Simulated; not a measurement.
```yaml
crystal:
  periodic: [false, false, false]
  atoms:
    - {symbol: Rb, position_ang: [3.505938, -3.409641, 1.233618]}
    - {symbol: Rb, position_ang: [3.099047, 0.775027, -0.690212]}
    - {symbol: Rb, position_ang: [-1.782361, -0.267774, -2.009136]}
    - {symbol: Rb, position_ang: [-1.369318, 1.448420, 1.788977]}
    - {symbol: I, position_ang: [-4.245759, 0.278961, 0.323885]}
    - {symbol: I, position_ang: [0.210669, 2.649196, -1.234029]}
    - {symbol: I, position_ang: [0.581784, -1.474199, 0.586896]}
basis:
  gaussian: {orbitals: def2-TZVP, initial_orbitals: start.molden}
magnetization: {spin_polarized: true, initial_magnetization: 1}
hamiltonian: {xc: hse06, dispersion: d4}
scf: {omitted_lower_state_checks: [starts]}
output: {orbitals: {seedname: orbitals}}
```

The file start.molden holds the orbitals of an earlier run on this structure, at another level or in another basis.

```sh
$ dft run in.yaml --threads 4 --pin off --events-out ev --progress --plain --max-ram 4787MiB
```

(1) Does this run fit into the memory that it is given?

## Answers

(1) No. It has 282 basis functions, and the program plans for 6 GiB where 5 GiB are given.

Timing: the run behind this (7 atoms in its input) lasted 4.3 s of wall time on 4 threads of Arm Neoverse V2. The host was shared, and the program was a development build.
